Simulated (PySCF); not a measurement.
# Electron correlation in Db⁶⁰⁺ (dubnium, charge +60)

[Kr] 4d9, 2D determinant. Calculation: PySCF 2.14, in an even-tempered Gaussian basis (18 s from 9.2 bohr⁻², ratio 2.5; 14 p from 12 bohr⁻², ratio 2.5; 8 d from 12 bohr⁻², ratio 2.5; 4 f from 57 bohr⁻², ratio 2.7; 3 g from 86 bohr⁻², ratio 2.7); the spin-free X2C one-electron Hamiltonian (Gaussian nucleus). Frozen: [Ar] 3d10; 17 electrons correlated; the 33 highest virtual orbitals of each spin left out.

```tsv
level	correlation energy (mhartree)
CCSD	-357.04
(T)	-0.39
CCSD(T)	-357.43
```

Diagnostics: T1 = 0.00017, D1 = 0.0004, largest double amplitude 0.006.

Is a single reference adequate?

Yes, within this model without spin-orbit coupling: T1 lies below 0.03 and no double amplitude reaches 0.07.

At this charge the one-electron X2C treatment keeps the bare 1/r₁₂, with no two-electron picture change or Breit term. The effect here is smaller than on the frozen 1s shell; and a scalar Hamiltonian misses the large spin-orbit splitting of the p shells, which matters for ns² → np² pairs.

Run time: the PySCF run behind this took 4.4 min (wall time) on one thread of Arm Neoverse V1. The host was shared, so the time is rough. Work shared with other runs, such as the integrals, isn't counted.
